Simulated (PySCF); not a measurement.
# From a computed spectrum to the compound

A species of 7 atoms with charge 0 has these harmonic modes (PBE0, small Gaussian bases with core potentials, PySCF 2.14.0):

| cm⁻¹ | km/mol | symmetry |
| --- | --- | --- |
| 74 | 0.0 | a2 |
| 108 | 8.5 | b1 |
| 258 | 27.5 | a1 |
| 328 | 14.0 | b2 |
| 344 | 16.1 | a1 |
| 501 | 44.8 | b1 |
| 527 | 26.5 | a1 |
| 559 | 2.6 | b2 |
| 796 | 75.3 | b2 |
| 863 | 0.0 | a2 |
| 884 | 46.5 | a1 |
| 1189 | 90.4 | b2 |
| 1338 | 453.5 | a1 |
| 1870 | 92.2 | b2 |
| 1885 | 855.3 | a1 |

Problem. Which species is it, and in which structure?

Solution. Yb(ox) (singlet in the valence; each metal's 4f electrons, 14 of them, lie in its core potential, out of spins and levels):
```xyz
7

Yb    0.0000    0.0000   -0.9541
O     1.3192    0.0000    0.7403
O    -1.3192    0.0000    0.7403
C     0.7920    0.0000    1.9514
C    -0.7920    0.0000    1.9514
O     1.4048    0.0000    2.9836
O    -1.4048    0.0000    2.9836
```
Ideal gas at 298.15 K and 1 bar: S = 352.7 J/(mol K), Cp = 94.1 J/(mol K), H − H(0 K) = 19.3 kJ/mol (rigid rotor, harmonic modes, spin degeneracy alone, that of the 4f electrons in the core included). An lcecp potential fixes the number of 4f electrons, so in runs with it no electron can move into or out of that shell.
 The answer isn't unique; the calculation gave this one.

Time and hardware: the PySCF run behind this (7 atoms in its input) took 97 s (wall time) on 2 threads of Arm Neoverse V1. The host was shared with other jobs, which can slow a run.
